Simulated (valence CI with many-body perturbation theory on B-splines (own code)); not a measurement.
Values are calculated unless marked as measured or tabulated.
**Fr56+: magnetic and hyperfine properties of the levels**

Level of theory: valence CI with perturbative core correlation (CI+MBPT): three valence electrons over a frozen Dirac-Fock core [Ar] 3d10, a basis of 11 s, 11 p, 9 d, 7 f, 5 g, 2 h, 1 i functions for each j, with the one-electron correlation potential Σ1 (screened to all orders), the two-electron term Σ2, the three-electron term Σ3, Breit, model QED; selected single and double excitations, second order for the rest (own B-spline code, finite nucleus).

No measured spectrum was set against this ion. As an estimate, large intervals hold to a few tenths of a per cent, small ones and those within an open d or f shell to about a per cent.

A/g_I is the dipole constant over the nuclear g factor μ/I (μ in nuclear magnetons, uniformly magnetised nucleus), B/Q the quadrupole constant per barn. Both hold the static response of the core; the bare values leave it out. Large factors of s and p1/2 electrons are usually good to 5 to 10 %; those of open d and f shells near neutrality can be off by tens of per cent, and small factors of p3/2, d and f electrons come from cancelling terms and can be off by a factor of two or in sign, in half-filled shells by more. B is blank for J = 1/2, where it vanishes, and for nearly pure S terms. Energies count from the lowest level.

Levels are named by their leading jj configuration (3d3/2^4 stands for four electrons in 3d with j = 3/2), which in mixed levels can hold well under half, so a name can repeat and another be missing. Letters in brackets count levels of one name in rising energy.

| Level | E (× 10³ cm⁻¹) | g | A/g_I (MHz) | A/g_I bare | B/Q (MHz/b) | B/Q bare |
| --- | --- | --- | --- | --- | --- | --- |
| (4s^2 4p1/2) J=1/2 | 0.00 | 0.655 | 1330000 | 1300000 |  |  |
| (4s 4p1/2^2) J=1/2 | 1067.7 | 2.102 | 3870000 | 3760000 |  |  |
| (4s^2 4p3/2) J=3/2 | 1883.5 | 1.326 | 115000 | 111000 | 241000 | 234000 |
| (4s 4p1/2 4p3/2) J=3/2 [a] | 2808.4 | 1.638 | 850000 | 826000 | 196000 | 190000 |
| (4s 4p1/2 4p3/2) J=5/2 | 2896.9 | 1.341 | 1110000 | 1080000 | 197000 | 192000 |
| (4s 4p1/2 4p3/2) J=3/2 [b] | 3016.7 | 0.998 | 52800 | 51100 | 132000 | 128000 |
| (4s 4p1/2 4p3/2) J=1/2 | 3035.9 | 1.273 | -1510000 | -1470000 |  |  |
| (4s^2 4d3/2) J=3/2 | 3570.2 | 0.805 | 44000 | 44600 | 41100 | 40800 |
| (4s^2 4d5/2) J=5/2 | 3944.8 | 1.201 | 40200 | 40200 | 41100 | 40700 |
| (4p1/2^2 4p3/2) J=3/2 | 4078.8 | 1.317 | 116000 | 113000 | 227000 | 221000 |
| (4s 4p1/2 4d3/2) J=3/2 [a] | 4412.3 | 0.507 | -342000 | -331000 | 45900 | 45300 |
| (4s 4p1/2 4d3/2) J=5/2 | 4493.9 | 1.025 | 1060000 | 1030000 | 21200 | 21400 |
| (4s 4p1/2 4d3/2) J=1/2 | 4625.8 | 0.411 | -1640000 | -1590000 |  |  |
| (4s 4p1/2 4d3/2) J=3/2 [b] | 4646.5 | 1.268 | 1050000 | 1020000 | 30000 | 29500 |
| (4s 4p3/2^2) J=5/2 | 4748.1 | 1.436 | 869000 | 844000 | 51700 | 50400 |
| (4s 4p1/2 4d5/2) J=5/2 [a] | 4887.0 | 1.361 | 372000 | 363000 | 43900 | 43300 |
| (4s 4p3/2^2) J=1/2 | 4916.6 | 1.937 | 3910000 | 3800000 |  |  |
| (4s 4p3/2^2) J=3/2 | 4949.7 | 1.196 | -639000 | -621000 | -36500 | -35600 |
| (4s 4p1/2 4d5/2) J=7/2 | 4950.4 | 1.239 | 753000 | 733000 | 13300 | 13600 |
| (4s 4p1/2 4d5/2) J=5/2 [b] | 5011.1 | 1.034 | -8350 | -6570 | 50600 | 49800 |
| (4s 4p1/2 4d5/2) J=3/2 | 5028.4 | 1.110 | -925000 | -897000 | 18400 | 18300 |
| (4p1/2^2 4d3/2) J=3/2 | 5647.8 | 0.779 | 57700 | 56500 | 43200 | 42900 |
| (4s^2 4f5/2) J=5/2 | 5676.7 | 0.852 | 2980 | 4310 | 17300 | 15900 |
| (4s^2 4f7/2) J=7/2 | 5799.7 | 1.139 | 16500 | 17100 | 15900 | 13800 |
| (4p1/2 4p3/2^2) J=3/2 | 5926.8 | 1.437 | -125000 | -121000 | 17200 | 16800 |
| (4p1/2 4p3/2^2) J=5/2 | 5939.0 | 1.178 | 368000 | 357000 | 15800 | 15400 |
| (4p1/2 4p3/2^2) J=1/2 | 6016.8 | 0.658 | 1330000 | 1290000 |  |  |
| (4p1/2^2 4d5/2) J=5/2 | 6104.5 | 1.191 | 5120 | 7520 | 36200 | 35800 |
| (4s 4p3/2 4d3/2) J=3/2 [a] | 6381.8 | 1.296 | 480000 | 466000 | -5100 | -5430 |
| (4s 4p3/2 4d3/2) J=1/2 [a] | 6383.0 | 2.261 | 1920000 | 1860000 |  |  |
| (4s 4p3/2 4d3/2) J=5/2 [a] | 6384.6 | 1.242 | 579000 | 563000 | 83100 | 80800 |
| (4s 4p3/2 4d3/2) J=7/2 | 6425.1 | 1.238 | 616000 | 600000 | 249000 | 243000 |
| (4s 4p3/2 4d3/2) J=3/2 [b] | 6541.7 | 0.979 | 147000 | 144000 | -130000 | -127000 |
| (4s 4p3/2 4d3/2) J=1/2 [b] | 6610.5 | 0.583 | 680000 | 664000 |  |  |
| (4s 4p3/2 4d3/2) J=5/2 [b] | 6611.7 | 0.950 | -215000 | -208000 | 159000 | 156000 |
| (4s 4p1/2 4f5/2) J=5/2 [a] | 6615.5 | 0.715 | -221000 | -213000 | 11600 | 10300 |
| (4s 4p3/2 4d5/2) J=9/2 | 6664.6 | 1.326 | 485000 | 472000 | 290000 | 283000 |
| (4s 4p1/2 4f5/2) J=7/2 | 6678.9 | 1.001 | 717000 | 698000 | -11200 | -11900 |
| (4s 4p1/2 4f5/2) J=5/2 [b] | 6725.2 | 1.055 | 499000 | 486000 | 35400 | 33700 |
| (4s 4p1/2 4f5/2) J=3/2 | 6731.9 | 0.639 | -1020000 | -987000 | -3620 | -4100 |

Timing: the calculation behind this needed 3.6 min of wall time on one thread of Intel Xeon Platinum 8259CL (Skylake/Cascade Lake). The host was shared with other jobs.
